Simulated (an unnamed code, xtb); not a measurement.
One start relaxed at several levels (xtb for GFN2-xTB, else the unnamed code in def2-TZVP; the unnamed code runs restricted): C2H6Si3, drawn as [CH][SiH2][Si@@H]1C=[SiH]1.

```xyz
11

C      0.9136    -1.1975     2.2675
Si    -0.8529     1.2607    -1.6425
C      0.5992     1.7493    -0.6929
Si     0.3073    -0.0919    -0.8362
Si    -0.4910    -0.9494     1.0638
H      1.6579    -1.8928     1.8277
H     -2.0384     1.6170    -2.4358
H      1.2165     2.5509    -0.3029
H      1.2975    -0.7826    -1.6756
H     -1.1351    -2.2413     0.7850
H     -1.4747    -0.0222     1.6420
```
Charge 0, spin multiplicity 1.

Bonds are judged by distance (1.2 times the sum of covalent radii, 1.32 for bridging hydrogen, 1.5 where pieces are held stiffly; atoms across a flat four-ring of two O, N, S or halogen bridges, and doubly bridged s-block atoms, are not joined).

```
level     first stationary point  lowering from it (kcal/mol)                                                final structure  point group  C–Si bonds (Å)  Si–Si bonds (Å)   C–H bonds (Å)  lowest mode (cm⁻¹)  rough cost (core-s, shared machine)
--------  ----------------------  ---------------------------  -------------------------------------------------------------  -----------  --------------  ---------------  --------------  ------------------  -----------------------------------
GFN2-xTB                 minimum                          0.0  lost Si–Si, Si–Si; formed C–Si (bonds: 2 C–H, 4 C–Si, 4 H–Si)           Cs  1.765 to 1.858                -  1.087 to 1.088                  55                                    -
PBE                      minimum                          0.0                                         C1=[SiH]C=[SiH][SiH2]1           Cs  1.732 to 1.832            2.354  1.090 to 1.091                 138                                  400
PBE0                     minimum                          0.0                                       [SiH2]=C[Si@@H]1C=[SiH]1           C1  1.706 to 1.842            2.233  1.083 to 1.088                  64                                  900
```

GFN2-xTB: Another start of this set ends 28.4 kcal/mol lower at this level ([SiH2]=[Si]1C=C[SiH2]1; C1).
PBE: Another start of this set ends 2.80 kcal/mol lower at this level ([CH]1[SiH2][Si]2C[Si@@H]12; C1).
PBE0: Another start of this set ends 42.2 kcal/mol lower at this level (bonds 3 C–H, 4 C–Si, 3 H–Si, 2 Si–Si; C1).
